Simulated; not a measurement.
```yaml
crystal:
  periodic: [false, false, false]
  atoms:
    - {symbol: C, position_ang: [1.534967, -2.213426, -0.916117]}
    - {symbol: C, position_ang: [1.526073, -1.215362, -0.252498]}
    - {symbol: As, position_ang: [-0.560522, -0.880294, 0.126663]}
    - {symbol: Si, position_ang: [-0.858316, 0.712028, -1.965487]}
    - {symbol: N, position_ang: [-0.347579, 0.327289, 1.340797]}
    - {symbol: C, position_ang: [-1.808416, 0.528415, 2.008002]}
    - {symbol: C, position_ang: [0.146821, 1.619237, 1.029912]}
    - {symbol: H, position_ang: [1.015134, -3.100064, -1.037330]}
    - {symbol: H, position_ang: [2.489301, -2.632973, -1.400122]}
    - {symbol: H, position_ang: [1.451236, -2.057267, -2.129851]}
    - {symbol: H, position_ang: [1.720383, -0.423924, -0.017364]}
    - {symbol: H, position_ang: [1.435589, -1.606763, 0.809431]}
    - {symbol: H, position_ang: [0.351414, 1.015460, -2.210934]}
    - {symbol: H, position_ang: [-1.883838, 1.341110, -1.764773]}
    - {symbol: H, position_ang: [-1.432713, -0.495672, -3.104188]}
    - {symbol: H, position_ang: [-1.513807, 1.385561, 2.781874]}
    - {symbol: H, position_ang: [-2.328311, 1.408324, 1.303560]}
    - {symbol: H, position_ang: [-2.293677, -0.307910, 1.972687]}
    - {symbol: H, position_ang: [-0.351600, 2.306723, 0.434744]}
    - {symbol: H, position_ang: [1.105931, 1.655603, 0.710936]}
    - {symbol: H, position_ang: [0.414479, 2.192367, 2.119959]}
basis:
  gaussian: {orbitals: STO-3G, nuclear_model: gaussian}
magnetization: {spin_polarized: true, initial_magnetization: 6}
hamiltonian: {xc: {name: B2PLYP}}
scf: {lower_state_search: full}
output: {forces: true}
```

```sh
$ dft run in.yaml --threads 4 --pin off --events-out ev --progress --plain --max-ram 41984MiB --backend cpu
```

It prints (some lines left out):

```
Functional definition: B2PLYP
840 factors; integrals over basis functions are off by at most 3.8e-5 eV
mean field evaluation 1: about -73670.2981 eV, gradient 1.4e1 eV
mean field evaluation 2: about -73670.4905 eV, gradient 1.4e1 eV
mean field evaluation 4: about -73673.4443 eV, gradient 7.9e0 eV
mean field evaluation 8: about -73674.8938 eV, gradient 3.6e-1 eV
mean field evaluation 16: about -73674.8846 eV, gradient 1.0e-2 eV
mean field evaluation 32: about -73674.8836 eV, gradient 8.0e-2 eV
mean field evaluation 96: about -73675.0502 eV, gradient 1.2e-4 eV
mean field evaluation 192: about -73674.8846 eV, gradient 1.9e-3 eV
mean field evaluation 224: about -73675.0502 eV, gradient 9.9e-5 eV
mean field -73675.05018283 eV, -2707.5081554765 hartree, gradient 2.3e-6 eV, S^2 12.018618; 12 other end points of the search recorded, 0 dependent functions left out
19 core orbitals not correlated: weight in the atoms' cores, before any rotation towards them, 0.999 or more for the frozen orbitals, at most 0.000 for the correlated occupied ones
reference -73675.05034476 eV, -2707.5081614271 hartree; 30, 24 occupied and 17, 23 virtual orbitals, 840 factors
second order -10.77820620 eV of doubles, -0.00000000 eV of singles
Total energy: -73677.96046043 eV, -2707.6151062056 hartree
Atom 0 at     1.534967    -2.213426    -0.916117 Å, force     4.749893   -13.803752   -21.806244 eV/Å
Atom 1 at     1.526073    -1.215362    -0.252498 Å, force     1.471351    -6.254369    11.951421 eV/Å
Atom 2 at    -0.560522    -0.880294     0.126663 Å, force    -8.285799    -4.111626     2.603835 eV/Å
Atom 3 at    -0.858316     0.712028    -1.965487 Å, force     4.345359     1.011013     2.450282 eV/Å
Atom 4 at    -0.347579     0.327289     1.340797 Å, force    -3.865730    -0.781043     2.050079 eV/Å
Atom 5 at    -1.808416     0.528415     2.008002 Å, force     6.752308    14.549075    -2.690332 eV/Å
Atom 6 at     0.146821     1.619237     1.029912 Å, force     1.604764     3.518485     7.527798 eV/Å
Atom 7 at     1.015134    -3.100064    -1.037330 Å, force    -2.801423    -2.438889     2.651570 eV/Å
Atom 8 at     2.489301    -2.632973    -1.400122 Å, force     1.694716    -0.296589     2.120386 eV/Å
Atom 9 at     1.451236    -2.057267    -2.129851 Å, force    -1.373336     1.340862     1.809658 eV/Å
Atom 10 at     1.720383    -0.423924    -0.017364 Å, force     5.258638    19.292461     2.100151 eV/Å
Atom 11 at     1.435589    -1.606763     0.809431 Å, force     0.028048     0.351179    -0.238068 eV/Å
Atom 12 at     0.351414     1.015460    -2.210934 Å, force     5.502540     2.749970    -1.086143 eV/Å
Atom 13 at    -1.883838     1.341110    -1.764773 Å, force    -7.020189     5.482320     0.971438 eV/Å
Atom 14 at    -1.432713    -0.495672    -3.104188 Å, force    -3.402864    -6.274783    -6.055131 eV/Å
Atom 15 at    -1.513807     1.385561     2.781874 Å, force    -1.423572    -3.620774     0.399470 eV/Å
Atom 16 at    -2.328311     1.408324     1.303560 Å, force     0.735968    -3.516377     1.192156 eV/Å
Atom 17 at    -2.293677    -0.307910     1.972687 Å, force    -4.205463    -6.625202     1.349549 eV/Å
Atom 18 at    -0.351600     2.306723     0.434744 Å, force    -2.508943     1.806649    -1.745047 eV/Å
Atom 19 at     1.105931     1.655603     0.710936 Å, force     4.475751    -0.975829    -2.334438 eV/Å
Atom 20 at     0.414479     2.192367     2.119959 Å, force    -1.732016    -1.402783    -3.222389 eV/Å
Dipole moment:    -0.092415     0.075318     0.090680 e Å
```

**Question.** What is wrong with this run?

**Answer.** The spin is set far too high for this molecule. The run converged. The result belongs to that input, not to the molecule as meant.
